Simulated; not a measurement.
Program: an electronic-structure code. Geometries: PBE0-D4/def2-TZVP. ΔE: electronic, gas phase. CCSD(T)/CBS is the MP2 limit (def2-TZVPP, def2-QZVPP) plus CCSD(T) − MP2 in def2-TZVPP, frozen cores. This one scheme is used for every species. Functionals use def2-TZVPP. One conformer a species, not always the lowest.

Consider the formal exchange of groups at the Si–C bond: `CC([SiH3])[SiH2]F` + `CC=O` → `O=CC[SiH3]` + `CC[SiH2]F`.

```json
{"level": "r2SCAN", "ΔE (kcal/mol)": "1.1"}
{"level": "SCS-MP2/def2-TZVPP", "ΔE (kcal/mol)": "1.1"}
{"level": "CCSD/def2-TZVPP", "ΔE (kcal/mol)": "0.9"}
{"level": "MP2/CBS(def2)", "ΔE (kcal/mol)": "1.8"}
```

Q: What does CCSD(T)/CBS give? (Estimate.)

A: the program gave: +1.4 kcal/mol. The listed levels differ from it by -0.3, -0.3, -0.5, 0.4 kcal/mol.

Largest T1 diagnostic among the species: 0.014.

In def2-TZVPP, CCSD(T) changes the Hartree–Fock value by +1.6 kcal/mol (the triples alone add +0.3 kcal/mol) and MP2 changes it by +2.0 kcal/mol. The D4 term adds +1.2 kcal/mol with B3LYP and +0.7 kcal/mol with PBE0; it sums over pairs of atoms, weighted by their polarisabilities, and B3LYP, whose exchange is more repulsive, gets the larger term.

B3LYP here is the variant with VWN-RPA as its local correlation; programs differ in this.

CCSD(T)/CBS has its own doubt, a few kJ/mol and more with outer-core shells, so smaller differences from it don't rank the levels.

Wall times of runs on species here (7 to 14 atoms): PBE0-D4/def2-TZVPP single point (4 runs), 0.75 to 4.7 s each on 2 to 4 threads; PBE0-D4/def2-TZVP vibrational analysis (3 runs), 21 s to 2.8 min each on 2 to 4 threads, plus one NVIDIA H100 GPU for one of the runs. They ran on AMD EPYC 7R13 or Arm Neoverse V1. The hosts and some GPUs were shared, so the times are rough. The program was a development build.
